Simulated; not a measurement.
All-electron atom: Cs+ in [Kr] 4d9.75 5s2 5p6 5d0.25 (fractional occupations, a model configuration).

Method: scalar-relativistic Kohn-Sham, PBEsol, spin-unpolarised, spherical densities, finite nucleus; Fermi nuclear charge, rms radius 4.8041 fm; computed with a radial shooting solver on a logarithmic mesh with Libxc functionals.

Energy parts (Ry):
| part | energy |
|---|---|
| total | -15565.3405 |
| kinetic | 16397.4944 |
| electron-nucleus | -37641.0842 |
| Hartree | 6055.3807 |
| exchange-correlation | -377.1314 |

Orbitals (lengths in bohr, moments of r in powers of bohr; <r^-3> diverges for s and p1/2; r(max) is where P^2 peaks; r(90%) holds 90 % of the orbital's charge):
orbital	occ.	eigenvalue (Ry)	r(90%)	<r^2>	r(max)	<r^-3>
1s	2	-2630.404	0.0470	0.0009257	0.01679	-
2s	2	-413.1948	0.173	0.01484	0.09492	-
2p	6	-370.8027	0.160	0.01178	0.07620	6583
3s	2	-86.39381	0.439	0.1023	0.2726	-
3p	6	-72.75036	0.445	0.1023	0.2667	1283
3d	10	-52.70633	0.429	0.08842	0.2203	176.6
4s	2	-16.77550	0.998	0.5437	0.6422	-
4p	6	-12.40450	1.08	0.6201	0.6724	264.1
4d	9.75	-6.03740	1.26	0.8081	0.7195	28.77
5s	2	-2.44226	2.49	3.332	1.532	-
5p	6	-1.44523	3.00	4.723	1.758	32.91
6s	0	-0.43370	6.88	25.19	4.146	-
5d	0.25	-0.35222	5.74	15.60	2.707	1.295

The highest occupied level is 5d at -4.792 eV. The configuration is held as typed, so some empty levels lie below it. Summed over all electrons, <r^2> = 53.40 bohr^2, which gives a Langevin (diamagnetic) susceptibility term of -42.3 x 10^-6 cm^3/mol. The electron density at the nucleus is 3.061e+05 e/bohr^3 (large components only).

The calculation behind this took 0.16 s (wall time) on one thread (processor not recorded).
